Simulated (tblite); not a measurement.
C₅H₈FN.
SMILES with atom numbers: `[H]/[N:1]=[C:2]1/[CH2:3][CH2:4][CH2:5][C@H:6]1[F:7]` (hydrogens: H8 on N1; H9, H10 on C3; H11, H12 on C4; H13, H14 on C5; H15 on C6)

Computed with GFN2-xTB (tblite), gas phase: Langevin dynamics at 300 K from the optimised GFN2-xTB geometry, time step 0.5 fs, friction 0.01 fs⁻¹, 2000 steps. Over the second half of the run the saved frames average 325 K.

The optimised geometry, where the run starts:
```
atom  x, y, z in Å
N1      1.972    1.334   -0.189
C2      0.918    0.670   -0.068
C3     -0.344    0.977   -0.821
C4     -1.399    0.030   -0.242
C5     -0.596   -1.189    0.213
C6      0.667   -0.565    0.794
F7      1.749   -1.420    0.775
H8      2.764    0.996    0.353
H9     -0.608    2.030   -0.738
H10    -0.166    0.765   -1.877
H11    -1.886    0.492    0.618
H12    -2.166   -0.231   -0.969
H13    -0.314   -1.805   -0.643
H14    -1.129   -1.811    0.930
H15     0.534   -0.265    1.843
```

t = 100 fs, T = 252 K, E(pot) 0.262 eV above the start
```
atom  x, y, z in Å  |  force x, y, z in eV/Å
N1      1.811    1.399   -0.187   -0.626   0.145  -0.061
C2      0.753    0.730   -0.065    0.645  -0.242  -0.332
C3     -0.485    0.951   -0.896    1.202   0.280   0.086
C4     -1.553    0.110   -0.272   -0.132  -0.880  -0.196
C5     -0.796   -1.083    0.286   -0.213  -0.864   1.835
C6      0.499   -0.489    0.818    0.457   0.590  -0.342
F7      1.535   -1.369    0.759    0.700  -0.627  -0.315
H8      2.597    1.162    0.410   -0.045  -0.231   0.039
H9     -0.668    1.995   -0.896   -0.473   1.023  -0.115
H10    -0.237    0.673   -1.907   -0.029  -0.266  -0.441
H11    -1.990    0.642    0.563   -0.451   0.103  -0.059
H12    -2.276   -0.267   -0.994   -0.292   0.439   0.164
H13    -0.603   -1.901   -0.436   -0.002   0.627   0.351
H14    -1.310   -1.500    1.190   -0.002  -0.101  -0.934
H15     0.555   -0.152    1.856   -0.739   0.004   0.320
```

t = 300 fs, T = 197 K, E(pot) 0.424 eV above the start
```
atom  x, y, z in Å  |  force x, y, z in eV/Å
N1      1.701    1.229   -0.517   -0.269   0.697  -1.215
C2      0.640    0.607   -0.350    0.166  -0.324   0.385
C3     -0.535    0.643   -1.260    0.081   1.817  -0.270
C4     -1.668    0.211   -0.382   -0.936  -1.005   0.504
C5     -1.035   -0.967    0.405   -0.028   0.291  -0.637
C6      0.305   -0.366    0.779   -0.328   0.738   0.120
F7      1.267   -1.304    0.830    0.991  -0.817   0.492
H8      2.462    1.113    0.109    0.559  -0.276   0.822
H9     -0.745    1.704   -1.559    0.530  -1.029  -0.527
H10    -0.330   -0.064   -2.076   -0.266   0.521  -0.006
H11    -1.960    1.068    0.332    0.060  -1.451  -1.151
H12    -2.479   -0.210   -1.019    0.006   0.802   0.777
H13    -0.854   -1.856   -0.270   -0.328   0.886   0.764
H14    -1.595   -1.226    1.284   -0.343  -0.419   0.192
H15     0.276    0.197    1.741    0.105  -0.432  -0.250
```

t = 400 fs, T = 254 K, E(pot) 0.353 eV above the start
```
atom  x, y, z in Å  |  force x, y, z in eV/Å
N1      1.824    1.048   -0.183   -0.884   0.042  -0.147
C2      0.679    0.522   -0.088    0.907   0.025  -0.385
C3     -0.508    0.938   -0.940    0.408   0.234  -0.928
C4     -1.692    0.140   -0.389   -1.077   0.326   1.381
C5     -1.115   -1.046    0.393    0.612  -0.872  -0.305
C6      0.300   -0.629    0.844   -0.641  -0.121  -0.886
F7      1.243   -1.663    0.824   -0.586   0.470  -0.168
H8      2.561    0.700    0.427   -0.204  -0.173  -0.022
H9     -0.615    2.066   -0.881   -0.033  -1.359  -0.211
H10    -0.300    0.647   -2.041   -0.230   0.530   1.641
H11    -2.260    0.710    0.404    0.539   0.038  -0.909
H12    -2.472   -0.208   -1.095    0.730   0.327   0.041
H13    -0.922   -1.883   -0.281   -0.274  -0.174  -0.099
H14    -1.798   -1.399    1.194    0.616   0.303  -0.388
H15     0.286   -0.264    1.835    0.116   0.406   1.386
```

t = 650 fs, T = 301 K, E(pot) 0.673 eV above the start
```
atom  x, y, z in Å  |  force x, y, z in eV/Å
N1      1.429    1.622    0.404   -0.460   0.451   0.462
C2      0.373    0.953    0.295    1.542   0.040  -0.621
C3     -0.803    1.424   -0.510    0.113  -1.679   2.534
C4     -1.821    0.393    0.007   -1.022   1.884   0.845
C5     -1.096   -0.855   -0.152    1.902  -2.158   0.560
C6      0.186   -0.516    0.668   -0.652   0.601   0.508
F7      1.262   -1.268    0.304    0.256  -0.148   0.073
H8      2.155    1.221    0.985    0.250  -0.244  -0.133
H9     -0.986    2.429   -0.277   -0.423   1.288  -0.272
H10    -0.536    1.148   -1.476    0.055   0.308  -1.963
H11    -1.965    0.521    1.101   -0.100   0.284  -0.386
H12    -2.787    0.513   -0.430   -0.634  -0.259  -0.640
H13    -0.774   -1.094   -1.166    0.018   0.305  -0.175
H14    -1.520   -1.777    0.212   -0.613  -0.166   0.376
H15     0.114   -0.539    1.808   -0.230  -0.508  -1.167
```

t = 975 fs
```
atom  x, y, z in Å
N1      1.452    0.864    1.853
C2      0.765    0.546    0.855
C3     -0.045    1.532    0.112
C4     -1.238    0.608   -0.301
C5     -0.594   -0.707   -0.726
C6      0.376   -0.874    0.470
F7      1.276   -1.895    0.348
H8      1.903    0.168    2.273
H9     -0.368    2.391    0.702
H10     0.510    1.786   -0.799
H11    -1.909    0.496    0.586
H12    -1.827    1.187   -1.068
H13    -0.019   -0.512   -1.635
H14    -1.226   -1.610   -0.906
H15    -0.276   -1.208    1.329
```

Problem. Estimate the potential energy and the forces of this last frame.

Solution. 0.678 eV above the start.

```
atom  Fx (eV/Å)  Fy (eV/Å)  Fz (eV/Å)
  N1     -1.752      3.593     -2.185
  C2      0.706     -0.201      1.013
  C3     -0.815     -1.299     -0.719
  C4     -1.204      1.569     -0.220
  C5      0.423      0.012      0.043
  C6     -1.923     -0.555      0.141
  F7      0.541      0.473     -0.233
  H8      2.368     -3.554      2.344
  H9      0.360     -0.128     -0.230
 H10     -0.182      0.375      0.248
 H11      0.457     -0.149     -0.624
 H12      0.393     -1.036      0.401
 H13      0.036     -0.187     -0.037
 H14      0.239      0.930      0.341
 H15      0.353      0.156     -0.284
```

The bond farthest from its length at the start is N1–H8 (0.929 against 1.018 Å), and half the difference of its two atoms' forces along it is +4.70 eV/Å (positive lengthens). The largest atomic force is 4.87 eV/Å.

The cost below is that of the whole dynamics run. The run took 28 s of wall time on one thread, Intel Xeon at 2.50 GHz (x86_64), shared host with 64 logical CPUs at a one-minute load of 60, and the process peaked at 0.18 GiB of memory.
